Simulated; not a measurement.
Input (wB97X/def2-TZVPD):

Input:
```yaml
crystal:
  periodic: [false, false, false]
  atoms:
    - {symbol: N, position_ang: [-0.05786237, -0.03195295, -0.51104199]}
    - {symbol: N, position_ang: [-0.06063369, -0.00522076, 0.65553282]}
    - {symbol: H, position_ang: [0.82947243, 0.26021596, -1.01143575]}
basis:
  gaussian:
    orbitals: def2-TZVPD
hamiltonian:
  xc: {name: wB97X}
magnetization: {spin_polarized: true, initial_magnetization: 1}
```

Output:

```
Functional definition: wB97X
integrals: 0.02 GiB planned
409 factors; their error is unknown
integrals: 0.05 GiB planned
114 factors; integrals over basis functions are off by at most 2.4e-5 eV
mean field: 0.25 GiB planned
mean field evaluation 1: about -2993.4966 eV, gradient 1.5e1 eV
mean field evaluation 2: about -2994.1829 eV, gradient 9.0e0 eV
mean field evaluation 4: about -2994.4852 eV, gradient 1.4e0 eV
mean field evaluation 8: about -2994.4957 eV, gradient 5.7e-2 eV
mean field evaluation 16: about -2994.4997 eV, gradient 4.0e-4 eV
mean field -2994.49974084 eV, -110.0458357310 hartree, gradient 1.6e-5 eV, S^2 0.756110; 0 other end points of the search recorded, 0 dependent functions left out
reference -2994.49972436 eV, -110.0458351256 hartree; 8, 7 occupied and 75, 76 virtual orbitals, 409 factors
Total energy: -2994.49972436 eV, -110.0458351256 hartree
```

It need not be the lowest isomer of its formula.
